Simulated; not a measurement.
The numbers below are computed, except where a source is named.
Species: La. Configuration: [Kr] 4d10 5s2 5p5 5d1 6s2 6d1 (not the ground configuration).

Code: a radial shooting solver on a logarithmic mesh with Libxc functionals. Model: scalar-relativistic Kohn-Sham, OLYP, spin-polarised, spherical densities, finite nucleus; open shells are filled with parallel spins first (spin-orbit coupling, left out, can overturn this in heavy ions); Fermi nuclear charge, rms radius 4.855 fm.

Energy parts (eV):
total: -231164.88
kinetic: 244498.36
electron-nucleus: -558953.12
Hartree: 88896.86
exchange-correlation: -5606.99

Orbitals (lengths in bohr, moments of r in powers of bohr; <r^-3> diverges for s and p1/2; r(max) is where P^2 peaks):
| orbital | occ. | eigenvalue (eV) | <r^-3> | r(max) |
|---|---|---|---|---|
| 1s up | 1 | -38753.72 | - | 0.01608 |
| 1s down | 1 | -38753.65 | - | 0.01608 |
| 2s up | 1 | -6181.394 | - | 0.09095 |
| 2s down | 1 | -6181.312 | - | 0.09095 |
| 2p up | 3 | -5542.252 | 7485 | 0.07313 |
| 2p down | 3 | -5542.154 | 7485 | 0.07313 |
| 3s up | 1 | -1329.624 | - | 0.2604 |
| 3s down | 1 | -1329.543 | - | 0.2604 |
| 3p up | 3 | -1125.479 | 1487 | 0.2548 |
| 3p down | 3 | -1125.386 | 1487 | 0.2548 |
| 3d up | 5 | -832.4494 | 204.4 | 0.2099 |
| 3d down | 5 | -832.3468 | 204.4 | 0.2099 |
| 4s up | 1 | -275.2868 | - | 0.6079 |
| 4s down | 1 | -275.1214 | - | 0.6080 |
| 4p up | 3 | -208.8139 | 317.9 | 0.6349 |
| 4p down | 3 | -208.6570 | 317.7 | 0.6350 |
| 4d up | 5 | -112.6152 | 35.76 | 0.6707 |
| 4d down | 5 | -112.4161 | 35.80 | 0.6709 |
| 5s up | 1 | -46.6306 | - | 1.403 |
| 5s down | 1 | -45.2456 | - | 1.397 |
| 5p up | 3 | -29.6810 | 49.09 | 1.570 |
| 5p down | 2 | -28.1320 | 49.87 | 1.563 |
| 5d up | 1 | -8.5043 | 3.345 | 2.049 |
| 6s up | 1 | -6.7098 | - | 3.417 |
| 6s down | 1 | -6.3464 | - | 3.547 |
| 6d up | 1 | -0.6718 | 0.09759 | 10.11 |

The highest occupied level is 6d up at -0.672 eV. The spin density at the nucleus is 0.604 e/bohr^3 (1s -0.433, 2s -0.049, 3s -0.012, 4s 0.709, 5s -3.199, 6s 3.588). The electron density at the nucleus is 3.648e+05 e/bohr^3 (large components only).

Empty levels of this run are not shown, since the potential may be unsettled where no density lies.

Time and hardware: the calculation behind this took 0.36 s (wall time) on one thread (processor not recorded).
